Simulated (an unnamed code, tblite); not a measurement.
Cost and result up the ladder for Cu(C2H4)(OH) (C2H5CuO) (9 atoms). Charge 0, multiplicity 1. Geometry: PBE0-D4/def2-SVP.

Cartesian coordinates in Å:
```
Cu -0.394 -0.117 -0.775
C 0.336 -0.541 1.055
C 0.820 0.675 0.625
H -0.526 -0.604 1.728
H 0.923 -1.459 0.939
H 1.806 0.759 0.155
H 0.357 1.615 0.944
O -1.214 -0.340 -2.331
H -2.109 0.013 -2.339
```

The unnamed code on 4 threads of Arm Neoverse N1 on a shared host; xTB runs through tblite. Times are rough, summed over both states, and most runs start from the orbitals of an earlier one. PBE0-D4/def2-TZVP serves as the yardstick here, not as an exact answer. The other state is a triplet.

The xTB rows come from tblite.

xTB has no spin-polarisation term.

```tsv
level	functions	wall time
GFN1-xTB	31	-
GFN2-xTB	26	-
PBE-D4/def2-TZVP	168	12 s
PBE0-D4/def2-TZVP	168	21 s
r2SCAN-D4/def2-TZVP (with forces)	168	34 s
```

(1) Estimate what each level gives for the vertical triplet (eV).

Answers

(1) 
```csv
level,vertical triplet (eV),difference from PBE0-D4/def2-TZVP (eV)
GFN1-xTB,3.28,0.02
GFN2-xTB,3.78,0.53
PBE-D4/def2-TZVP,3.57,0.32
PBE0-D4/def2-TZVP,3.25,0.00
r2SCAN-D4/def2-TZVP (with forces),3.40,0.14
```
